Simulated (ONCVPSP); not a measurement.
LDA (Perdew-Zunger) ONCV dataset for holmium, scalar-relativistic all-electron reference.

The input file (ONCVPSP 4.0.1):

```
# ATOM AND REFERENCE CONFIGURATION
# atsym  z   nc   nv     iexc    psfile
  Ho 67.00    9    5        3      upf
#
#   n    l    f
    1    0    2.00
    2    0    2.00
    2    1    6.00
    3    0    2.00
    3    1    6.00
    3    2   10.00
    4    0    2.00
    4    1    6.00
    4    2   10.00
    4    3   10.00
    5    0    2.00
    5    1    6.00
    5    2    1.00
    6    0    2.00
#
# PSEUDOPOTENTIAL AND OPTIMIZATION
# lmax
    3
#
#   l,   rc,      ep,       ncon, nbas, qcut
    0    1.75    0.00    5    9    9.10
    1    1.50    0.00    4    8    4.90
    2    2.55    0.00    4    8    7.50
    3    1.20    0.00    4    9   14.50
#
# LOCAL POTENTIAL
# lloc, lpopt,  rc(5),   dvloc0
    4    3    0.75    0.00
#
# VANDERBILT-KLEINMAN-BYLANDER PROJECTORs
# l, nproj, debl
    0    2    2.80
    1    2    3.00
    2    1    2.80
    3    1    1.40
#
# MODEL CORE CHARGE
# icmod, fcfact, rcfact
    1    0.20    0.00
#
# LOG DERIVATIVE ANALYSIS
# epsh1, epsh2, depsh
   -4.00    5.00    0.02
#
# OUTPUT GRID
# rlmax, drl
    6.00    0.01
#
# TEST CONFIGURATIONS
# ncnf
    4
# nvcnf
#   n    l    f
    5
    4    3   11.00
    5    0    2.00
    5    1    6.00
    5    2    0.00
    6    0    2.00
#
    5
    4    3   11.00
    5    0    2.00
    5    1    6.00
    5    2    0.00
    6    0    1.00
#
    5
    4    3   11.00
    5    0    2.00
    5    1    6.00
    5    2    0.00
    6    0    0.00
#
    5
    4    3   11.00
    5    0    2.00
    5    1    6.00
    5    2    0.00
    6    0    1.50
#
```

Command:

```bash
oncvpsp.x < Ho.dat > Ho.out
```

Resulting log (shortened: citation, most of the input echo, consistency checks and plot data are left out):

```
ONCVPSP  (Optimized Norm-Conservinng Vanderbilt PSeudopotential)
scalar-relativistic version 4.0.1

#   n    l    f        energy (Ha)
    1    0    2.00    -2.0380077E+03
    2    0    2.00    -3.4114899E+02
    2    1    6.00    -3.0237253E+02
    3    0    2.00    -7.6403424E+01
    3    1    6.00    -6.4555572E+01
    3    2   10.00    -4.9493195E+01
    4    0    2.00    -1.5288802E+01
    4    1    6.00    -1.1382941E+01
    4    2   10.00    -6.1060210E+00
    4    3   10.00    -3.5102881E-01
    5    0    2.00    -2.0041573E+00
    5    1    6.00    -1.0745936E+00
    5    2    1.00    -8.7009081E-02
    6    0    2.00    -1.6490908E-01

Reference configufation results
  iterations    32
  all-electron total energy (Ha)   -1.26081027D+04

Begin loop to  construct optimized pseudo wave functions
and semi-local pseudopoentials for all angular momenta

Calculating optimized projector #   1

 for l=   0

    Fraction of norm inside rc  0.881171
    Optimizing pswf for qcut=   9.09 a_B^-1,  ecut=  41.33 Ha
    Residual kinetic energy error=  1.03D-07 Ha
 ERROR pspot:  first pseudo wave function has node,          program will stop
 ERROR pspot: try changing psp parameters for this l
```

The run stopped because the optimised pseudo-wave of the first projector has a node, so the radial equation cannot be inverted for a potential.

The run took about 0.23 s on one core of a shared server CPU.
